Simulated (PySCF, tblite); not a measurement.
A complex of ScCl3 and oxirane

A gas-phase complex of ScCl3 and oxirane; neutral, singlet. The structure comes from a short search (4 tight-binding starts) and was relaxed by PBE0-D3(BJ)/def2-SVP; another way of binding may lie lower. No frequency run checks that it is a minimum.

```tsv
part	name	SMILES	atoms	charge	multiplicity
1	ScCl3	[Cl][Sc]([Cl])[Cl]	1–4	0	1
2	oxirane	C1CO1	5–11	0	1
```

```
atom  part   x (Å)   y (Å)   z (Å)
 Cl1     1  -0.189  -2.096   1.237
 Sc2     1   0.380   0.048   0.602
 Cl3     1  -1.343   1.461   0.120
 Cl4     1   2.336   0.201  -0.561
  C5     2   1.975  -0.271   3.316
  C6     2   0.640   0.020   3.832
  O7     2   1.062   0.549   2.565
  H8     2   2.843   0.280   3.686
  H9     2   2.159  -1.254   2.869
 H10     2   0.506   0.791   4.596
 H11     2  -0.132  -0.752   3.752
```

Contacts between parts, classed by geometry: Sc2···O7 2.137 Å (bond).

The parts are joined by the bond Sc2–O7, so these are energies of forming such bonds; deforming the relaxed parts to their shape in the adduct costs 1.9 kcal/mol, which the interaction energies leave out.

Interaction energies are complex less parts, with the parts frozen as they stand in it; counterpoise-corrected, in kcal/mol (PySCF).

(1) How strongly do the parts interact, level by level?

(2) What holds them together? Decompose the PBE0-D3(BJ)/def2-SVPD energy: frozen parts, their antisymmetrised product, then relaxation.

The parts were also relaxed and run alone, at the levels used for the complex: shieldings by PBE0/pcSseg-1.

(3) What does binding change?

Answers

(1) 
```csv
level,interaction,superposition error removed
PBE0-D3(BJ)/def2-SVPD,-35.29,-2.56
PBE-D4/def2-SVPD,-32.10,-2.58
```

(2) electrostatic -43.4, Pauli repulsion +36.5, orbital relaxation -27.9, dispersion correction -3.2 kcal/mol, which sum to the value before the counterpoise correction; the Pauli term holds the exchange-correlation of the frozen density too. Of the attraction, 58 % is electrostatic, 37 % is orbital relaxation, 4 % is dispersion correction.

(3) 
| property | alone | in the complex | change |
| --- | --- | --- | --- |
| shielding of Sc2 (ppm) | 272.6 | 355.3 | +82.8 |
| shielding of O7 (ppm) | 343.6 | 301.7 | -41.9 |

The 3 runs behind this took 3.9 min in all, one thread each of Intel Xeon on a shared host, launched as `OMP_NUM_THREADS=1 python cluster_run.py task.json out`.
